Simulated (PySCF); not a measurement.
PySCF input file for C5H5, SMILES [CH]1C=CC=C1, multiplicity 2, PBE/def2-TZVP. Coordinates come from a B3LYP-D3(BJ)/def2-SVP optimisation. The isomer is the one that the SMILES or the coordinates give; other isomers of the formula were not compared.

```python
import numpy as np
from pyscf import gto, scf, dft, lo
from pyscf.data import radii
from pyscf.prop.polarizability import uks as pol

mol = gto.M(
    atom='''
    C    -1.09439261    0.48336930   -0.00000000
    C    -0.75300788   -0.95254021    0.00000000
    C     0.60713570   -1.05723300   -0.00000000
    C     1.15349911    0.30137473    0.00000000
    C     0.08651551    1.22439441   -0.00000000
    H    -2.10936263    0.88423572    0.00000000
    H    -1.47641877   -1.76759063   -0.00000000
    H     1.19790495   -1.97246516    0.00000000
    H     2.21643755    0.55004740   -0.00000000
    H     0.17293988    2.30958127    0.00000000
    ''',
    basis='def2-TZVP',
    charge=0,
    spin=1,
    max_memory=1600,
    verbose=4,
)
mf = dft.UKS(mol, xc='pbe').density_fit(auxbasis='def2-universal-jkfit')
mf.grids.level = 3
mf.conv_tol = 1e-10
mf.max_cycle = 100
mf.kernel()
fine, coarse = mf.grids, dft.Grids(mol).set(level=1).build(with_non0tab=True)
for _ in range(3):  # follow internal instabilities
    mf.grids = coarse
    mo, _, stable, _ = mf.stability(return_status=True, nroots=4)
    mf.grids = fine
    if stable:
        break
    mf.kernel(mf.make_rdm1(mo, mf.mo_occ))
mf.analyze()

# [left out here: the lines that compute and print the populations, bond orders and multipoles]
```

Log of the run:

```
[...]
spin_pop of  4 C 3dx2-y2   -0.00000
spin_pop of  4 C 4dxy     -0.00000
spin_pop of  4 C 4dyz     -0.00002
spin_pop of  4 C 4dz^2    -0.00001
spin_pop of  4 C 4dxz      0.00001
spin_pop of  4 C 4dx2-y2    0.00000
spin_pop of  4 C 4f-3      0.00000
spin_pop of  4 C 4f-2      0.00003
spin_pop of  4 C 4f-1      0.00001
spin_pop of  4 C 4f+0      0.00001
spin_pop of  4 C 4f+1     -0.00001
spin_pop of  4 C 4f+2      0.00000
spin_pop of  4 C 4f+3      0.00000
spin_pop of  5 H 1s       -0.01298
spin_pop of  5 H 2s       -0.00009
spin_pop of  5 H 3s        0.00007
spin_pop of  5 H 2px      -0.00004
spin_pop of  5 H 2py      -0.00001
spin_pop of  5 H 2pz       0.00020
spin_pop of  6 H 1s       -0.00474
spin_pop of  6 H 2s       -0.00003
spin_pop of  6 H 3s        0.00002
spin_pop of  6 H 2px      -0.00001
spin_pop of  6 H 2py      -0.00001
spin_pop of  6 H 2pz       0.00006
spin_pop of  7 H 1s       -0.00219
spin_pop of  7 H 2s       -0.00002
spin_pop of  7 H 3s        0.00001
spin_pop of  7 H 2px      -0.00000
spin_pop of  7 H 2py      -0.00001
spin_pop of  7 H 2pz       0.00002
spin_pop of  8 H 1s       -0.01479
spin_pop of  8 H 2s       -0.00010
spin_pop of  8 H 3s        0.00008
spin_pop of  8 H 2px      -0.00006
spin_pop of  8 H 2py      -0.00000
spin_pop of  8 H 2pz       0.00023
spin_pop of  9 H 1s        0.00251
spin_pop of  9 H 2s        0.00001
spin_pop of  9 H 3s       -0.00001
spin_pop of  9 H 2px      -0.00000
spin_pop of  9 H 2py       0.00001
spin_pop of  9 H 2pz      -0.00005
 ** Mulliken Spin Density (per atom)  **
spin density of  0 C =      0.44351
spin density of  1 C =      0.14475
spin density of  2 C =      0.05184
spin density of  3 C =      0.50794
spin density of  4 C =     -0.11612
spin density of  5 H =     -0.01286
spin density of  6 H =     -0.00471
spin density of  7 H =     -0.00218
spin density of  8 H =     -0.01465
spin density of  9 H =      0.00247
 ** Mulliken pop alpha/beta on meta-lowdin orthogonal AOs **
 ** Mulliken pop       alpha | beta **
pop of  0 C 1s        0.99993 | 0.99993
pop of  0 C 2s        0.52069 | 0.50277
pop of  0 C 3s        0.00173 | 0.00185
pop of  0 C 4s        0.00013 | 0.00011
pop of  0 C 5s        0.00002 | 0.00002
pop of  0 C 2px       0.54794 | 0.53895
pop of  0 C 2py       0.51367 | 0.50829
pop of  0 C 2pz       0.66135 | 0.25184
pop of  0 C 3px       0.00196 | 0.00202
pop of  0 C 3py       0.00215 | 0.00222
pop of  0 C 3pz       0.00284 | 0.00041
pop of  0 C 4px       0.00031 | 0.00034
pop of  0 C 4py       0.00026 | 0.00029
pop of  0 C 4pz       0.00013 | 0.00005
pop of  0 C 3dxy      0.00053 | 0.00052
pop of  0 C 3dyz      0.00066 | 0.00051
pop of  0 C 3dz^2     0.00071 | 0.00132
pop of  0 C 3dxz      0.00039 | 0.00037
pop of  0 C 3dx2-y2    0.00052 | 0.00048
pop of  0 C 4dxy      0.00020 | 0.00020
pop of  0 C 4dyz      0.00001 | 0.00000
pop of  0 C 4dz^2     0.00009 | 0.00007
pop of  0 C 4dxz      0.00008 | 0.00002
pop of  0 C 4dx2-y2    0.00021 | 0.00022
pop of  0 C 4f-3      0.00038 | 0.00032
pop of  0 C 4f-2      0.00002 | 0.00001
pop of  0 C 4f-1      0.00011 | 0.00023
pop of  0 C 4f+0      0.00012 | 0.00012
pop of  0 C 4f+1      0.00026 | 0.00039
pop of  0 C 4f+2      0.00001 | 0.00002
pop of  0 C 4f+3      0.00010 | 0.00008
pop of  1 C 1s        0.99993 | 0.99993
pop of  1 C 2s        0.50279 | 0.49920
pop of  1 C 3s        0.00177 | 0.00183
pop of  1 C 4s        0.00013 | 0.00013
pop of  1 C 5s        0.00002 | 0.00002
pop of  1 C 2px       0.53224 | 0.53099
pop of  1 C 2py       0.51404 | 0.51911
pop of  1 C 2pz       0.58065 | 0.43658
pop of  1 C 3px       0.00216 | 0.00218
pop of  1 C 3py       0.00204 | 0.00206
pop of  1 C 3pz       0.00251 | 0.00148
pop of  1 C 4px       0.00039 | 0.00041
pop of  1 C 4py       0.00023 | 0.00026
pop of  1 C 4pz       0.00016 | 0.00013
pop of  1 C 3dxy      0.00025 | 0.00024
pop of  1 C 3dyz      0.00052 | 0.00037
pop of  1 C 3dz^2     0.00089 | 0.00114
pop of  1 C 3dxz      0.00042 | 0.00029
pop of  1 C 3dx2-y2    0.00077 | 0.00077
pop of  1 C 4dxy      0.00034 | 0.00034
pop of  1 C 4dyz      0.00003 | 0.00002
pop of  1 C 4dz^2     0.00008 | 0.00007
pop of  1 C 4dxz      0.00006 | 0.00004
pop of  1 C 4dx2-y2    0.00007 | 0.00007
pop of  1 C 4f-3      0.00015 | 0.00014
pop of  1 C 4f-2      0.00002 | 0.00003
pop of  1 C 4f-1      0.00021 | 0.00028
pop of  1 C 4f+0      0.00015 | 0.00014
pop of  1 C 4f+1      0.00024 | 0.00028
pop of  1 C 4f+2      0.00002 | 0.00000
pop of  1 C 4f+3      0.00031 | 0.00029
pop of  2 C 1s        0.99993 | 0.99993
pop of  2 C 2s        0.49730 | 0.49794
pop of  2 C 3s        0.00179 | 0.00182
pop of  2 C 4s        0.00013 | 0.00014
pop of  2 C 5s        0.00002 | 0.00002
pop of  2 C 2px       0.52263 | 0.52542
pop of  2 C 2py       0.51957 | 0.52597
pop of  2 C 2pz       0.55434 | 0.49328
pop of  2 C 3px       0.00226 | 0.00228
pop of  2 C 3py       0.00197 | 0.00198
pop of  2 C 3pz       0.00239 | 0.00186
pop of  2 C 4px       0.00040 | 0.00041
pop of  2 C 4py       0.00024 | 0.00027
pop of  2 C 4pz       0.00016 | 0.00015
pop of  2 C 3dxy      0.00034 | 0.00033
pop of  2 C 3dyz      0.00046 | 0.00036
pop of  2 C 3dz^2     0.00095 | 0.00109
pop of  2 C 3dxz      0.00046 | 0.00022
pop of  2 C 3dx2-y2    0.00068 | 0.00069
pop of  2 C 4dxy      0.00029 | 0.00029
pop of  2 C 4dyz      0.00004 | 0.00003
pop of  2 C 4dz^2     0.00007 | 0.00007
pop of  2 C 4dxz      0.00005 | 0.00004
pop of  2 C 4dx2-y2    0.00012 | 0.00012
pop of  2 C 4f-3      0.00003 | 0.00003
pop of  2 C 4f-2      0.00002 | 0.00003
pop of  2 C 4f-1      0.00026 | 0.00031
pop of  2 C 4f+0      0.00016 | 0.00015
pop of  2 C 4f+1      0.00022 | 0.00024
pop of  2 C 4f+2      0.00003 | 0.00000
pop of  2 C 4f+3      0.00043 | 0.00041
pop of  3 C 1s        0.99993 | 0.99993
pop of  3 C 2s        0.52460 | 0.50340
pop of  3 C 3s        0.00172 | 0.00186
pop of  3 C 4s        0.00014 | 0.00011
pop of  3 C 5s        0.00001 | 0.00002
pop of  3 C 2px       0.54911 | 0.53917
pop of  3 C 2py       0.51606 | 0.50762
pop of  3 C 2pz       0.67807 | 0.21158
pop of  3 C 3px       0.00193 | 0.00201
pop of  3 C 3py       0.00217 | 0.00224
pop of  3 C 3pz       0.00289 | 0.00019
pop of  3 C 4px       0.00029 | 0.00031
pop of  3 C 4py       0.00027 | 0.00031
pop of  3 C 4pz       0.00012 | 0.00002
pop of  3 C 3dxy      0.00066 | 0.00064
pop of  3 C 3dyz      0.00067 | 0.00055
pop of  3 C 3dz^2     0.00068 | 0.00138
pop of  3 C 3dxz      0.00041 | 0.00037
pop of  3 C 3dx2-y2    0.00040 | 0.00036
pop of  3 C 4dxy      0.00012 | 0.00012
pop of  3 C 4dyz      0.00001 | 0.00000
pop of  3 C 4dz^2     0.00009 | 0.00007
pop of  3 C 4dxz      0.00009 | 0.00001
pop of  3 C 4dx2-y2    0.00029 | 0.00030
pop of  3 C 4f-3      0.00020 | 0.00017
pop of  3 C 4f-2      0.00002 | 0.00001
pop of  3 C 4f-1      0.00009 | 0.00022
pop of  3 C 4f+0      0.00011 | 0.00012
pop of  3 C 4f+1      0.00026 | 0.00042
pop of  3 C 4f+2      0.00002 | 0.00002
pop of  3 C 4f+3      0.00028 | 0.00023
pop of  4 C 1s        0.99993 | 0.99993
pop of  4 C 2s        0.48752 | 0.49563
pop of  4 C 3s        0.00182 | 0.00181
pop of  4 C 4s        0.00013 | 0.00015
pop of  4 C 5s        0.00002 | 0.00002
pop of  4 C 2px       0.49753 | 0.51030
pop of  4 C 2py       0.53857 | 0.54411
pop of  4 C 2pz       0.50484 | 0.59460
pop of  4 C 3px       0.00253 | 0.00252
pop of  4 C 3py       0.00179 | 0.00177
pop of  4 C 3pz       0.00214 | 0.00263
pop of  4 C 4px       0.00037 | 0.00038
pop of  4 C 4py       0.00030 | 0.00031
pop of  4 C 4pz       0.00015 | 0.00015
pop of  4 C 3dxy      0.00081 | 0.00082
pop of  4 C 3dyz      0.00035 | 0.00041
pop of  4 C 3dz^2     0.00106 | 0.00103
pop of  4 C 3dxz      0.00057 | 0.00001
pop of  4 C 3dx2-y2    0.00021 | 0.00021
pop of  4 C 4dxy      0.00007 | 0.00007
pop of  4 C 4dyz      0.00007 | 0.00009
pop of  4 C 4dz^2     0.00007 | 0.00008
pop of  4 C 4dxz      0.00001 | 0.00000
pop of  4 C 4dx2-y2    0.00033 | 0.00033
pop of  4 C 4f-3      0.00041 | 0.00041
pop of  4 C 4f-2      0.00003 | 0.00000
pop of  4 C 4f-1      0.00038 | 0.00037
pop of  4 C 4f+0      0.00018 | 0.00017
pop of  4 C 4f+1      0.00015 | 0.00016
pop of  4 C 4f+2      0.00003 | 0.00003
pop of  4 C 4f+3      0.00005 | 0.00005
pop of  5 H 1s        0.42519 | 0.43817
pop of  5 H 2s        0.00243 | 0.00251
pop of  5 H 3s        0.00145 | 0.00138
pop of  5 H 2px       0.00029 | 0.00033
pop of  5 H 2py       0.00008 | 0.00009
pop of  5 H 2pz       0.00023 | 0.00004
pop of  6 H 1s        0.43020 | 0.43494
pop of  6 H 2s        0.00235 | 0.00239
pop of  6 H 3s        0.00139 | 0.00137
pop of  6 H 2px       0.00015 | 0.00016
pop of  6 H 2py       0.00022 | 0.00023
pop of  6 H 2pz       0.00018 | 0.00012
pop of  7 H 1s        0.43168 | 0.43386
pop of  7 H 2s        0.00233 | 0.00235
pop of  7 H 3s        0.00138 | 0.00137
pop of  7 H 2px       0.00011 | 0.00011
pop of  7 H 2py       0.00026 | 0.00027
pop of  7 H 2pz       0.00016 | 0.00014
pop of  8 H 1s        0.42407 | 0.43886
pop of  8 H 2s        0.00245 | 0.00254
pop of  8 H 3s        0.00146 | 0.00138
pop of  8 H 2px       0.00032 | 0.00037
pop of  8 H 2py       0.00005 | 0.00006
pop of  8 H 2pz       0.00025 | 0.00002
pop of  9 H 1s        0.43423 | 0.43172
pop of  9 H 2s        0.00231 | 0.00229
pop of  9 H 3s        0.00135 | 0.00136
pop of  9 H 2px       0.00003 | 0.00004
pop of  9 H 2py       0.00034 | 0.00033
pop of  9 H 2pz       0.00013 | 0.00018
In total            18.00000 | 17.00000
 [note: PySCF takes these on meta-Lowdin orbitals]
 ** Mulliken atomic charges   ( Nelec_alpha | Nelec_beta ) **
charge of  0C =     -0.07151  (     3.25751      2.81400 )
charge of  1C =     -0.14244  (     3.14360      2.99885 )
charge of  2C =     -0.16361  (     3.10773      3.05588 )
charge of  3C =     -0.05543  (     3.28169      2.77375 )
charge of  4C =     -0.20096  (     3.04242      3.15854 )
charge of  5H =      0.12780  (     0.42967      0.44253 )
charge of  6H =      0.12631  (     0.43449      0.43920 )
charge of  7H =      0.12598  (     0.43592      0.43810 )
charge of  8H =      0.12817  (     0.42859      0.44324 )
charge of  9H =      0.12569  (     0.43839      0.43592 )
Dipole moment(X, Y, Z, Debye):  0.02469,  0.06066,  0.00000
Mulliken charges [-0.0564 -0.1293 -0.1524 -0.04   -0.1935  0.1188  0.1128  0.1111  0.1202
  0.1087] spin [ 0.4719  0.1452  0.0424  0.5415 -0.1449 -0.0223 -0.0085 -0.0041 -0.0252
  0.004 ]
lowdin charges [-0.0862 -0.1505 -0.1694 -0.0715 -0.2017  0.1357  0.1357  0.1358  0.1358
  0.1363] spin [ 3.615e-01  1.532e-01  9.220e-02  4.085e-01 -1.270e-02 -5.000e-04
 -6.000e-04 -6.000e-04 -4.000e-04 -6.000e-04]
meta_lowdin charges [-0.0715 -0.1424 -0.1636 -0.0554 -0.201   0.1278  0.1263  0.126   0.1282
  0.1257] spin [ 0.4435  0.1448  0.0518  0.5079 -0.1161 -0.0129 -0.0047 -0.0022 -0.0146
  0.0025]
bond order C1-C2: Mayer 1.116, Wiberg (Lowdin) 1.299
bond order C1-C3: Mayer 0.040, Wiberg (Lowdin) 0.292
bond order C2-C3: Mayer 1.751, Wiberg (Lowdin) 1.837
bond order C1-C4: Mayer 0.115, Wiberg (Lowdin) 0.381
bond order C2-C4: Mayer 0.055, Wiberg (Lowdin) 0.314
bond order C3-C4: Mayer 1.149, Wiberg (Lowdin) 1.335
bond order C1-C5: Mayer 1.505, Wiberg (Lowdin) 1.649
bond order C2-C5: Mayer 0.054, Wiberg (Lowdin) 0.263
bond order C3-C5: Mayer 0.066, Wiberg (Lowdin) 0.263
bond order C4-C5: Mayer 1.394, Wiberg (Lowdin) 1.559
bond order C1-H6: Mayer 0.952, Wiberg (Lowdin) 0.861
bond order C2-H7: Mayer 0.956, Wiberg (Lowdin) 0.855
bond order C3-H8: Mayer 0.958, Wiberg (Lowdin) 0.853
bond order C4-H9: Mayer 0.952, Wiberg (Lowdin) 0.863
bond order C5-H10: Mayer 0.961, Wiberg (Lowdin) 0.850
dipole / D [0.0247 0.0607 0.    ] traceless quadrupole (Buckingham) / D A [[ 4.7095e+00  2.0000e-03  0.0000e+00]
 [ 2.0000e-03  1.8258e+00 -0.0000e+00]
 [ 0.0000e+00 -0.0000e+00 -6.5353e+00]]
ESP charges [ 0.0268 -0.1871 -0.227   0.053  -0.3691  0.1167  0.147   0.1499  0.1147
  0.1752]
Isotropic polarizability 54.0280367086
Polarizability anisotropy 30.6998217238
```

The run converged.
